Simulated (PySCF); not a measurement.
Dipole moment of molecules with a metal or metalloid centre, at PBE and at B3LYP.

Values in D, from PySCF. Where two bases are given, the first is that of PBE. B3LYP is a level with its own limits.

```json
[
 {"system": "[SiH3]N([SiH3])[SiH3] singlet", "basis": "def2-TZVP", "PBE": "0.04", "B3LYP": "0.02", "PBE − B3LYP": "0.02"},
 {"system": "B[SiH2]CC=C singlet", "basis": "def2-TZVP", "PBE": "0.49", "B3LYP": "0.52", "PBE − B3LYP": "-0.03"},
 {"system": "C#C[SiH2][SiH2]N singlet", "basis": "def2-TZVP", "PBE": "1.49", "B3LYP": "1.46", "PBE − B3LYP": "0.03"},
 {"system": "C#C/C=[CH]\\[GeH3] singlet", "basis": "def2-TZVP", "PBE": "0.50", "B3LYP": "0.50", "PBE − B3LYP": "0.00"},
 {"system": "[SiH3]C[SiH2][SiH3] singlet", "basis": "def2-TZVP", "PBE": "0.82", "B3LYP": "0.78", "PBE − B3LYP": "0.03"},
 {"system": "C=C[SiH2][SiH2]O singlet", "basis": "def2-TZVP", "PBE": "1.12", "B3LYP": "1.18", "PBE − B3LYP": "-0.06"},
 {"system": "[SiH3]O[SiH2]c1ccco1 singlet", "basis": "def2-TZVP", "PBE": "1.10", "B3LYP": "1.15", "PBE − B3LYP": "-0.05"},
 {"system": "COC(=O)CC[SiH3] singlet", "basis": "def2-SVP", "PBE": "3.03", "B3LYP": "2.97", "PBE − B3LYP": "0.06"},
 {"system": "C[Si](C)(C)/C=C\\C#N singlet", "basis": "def2-SVP", "PBE": "3.34", "B3LYP": "3.44", "PBE − B3LYP": "-0.11"},
 {"system": "C[Si](C)(C)[SiH2][Si](F)(F)F singlet", "basis": "def2-SVP", "PBE": "3.98", "B3LYP": "4.16", "PBE − B3LYP": "-0.18"},
 {"system": "c1csc([SiH2]c2ccncc2)c1 singlet", "basis": "def2-SVP", "PBE": "2.37", "B3LYP": "2.44", "PBE − B3LYP": "-0.08"}
]
```

The mean difference from B3LYP is -0.03 D (median -0.03) and the mean absolute one 0.06 D (median 0.05); PBE lies above in 5 and below in 6 of 11 cases. It is closest for C#C/C=[CH]\[GeH3] singlet (0.00), [SiH3]N([SiH3])[SiH3] singlet (0.02), B[SiH2]CC=C singlet (-0.03) and furthest off for C[Si](C)(C)[SiH2][Si](F)(F)F singlet (-0.18), C[Si](C)(C)/C=C\C#N singlet (-0.11), c1csc([SiH2]c2ccncc2)c1 singlet (-0.08).
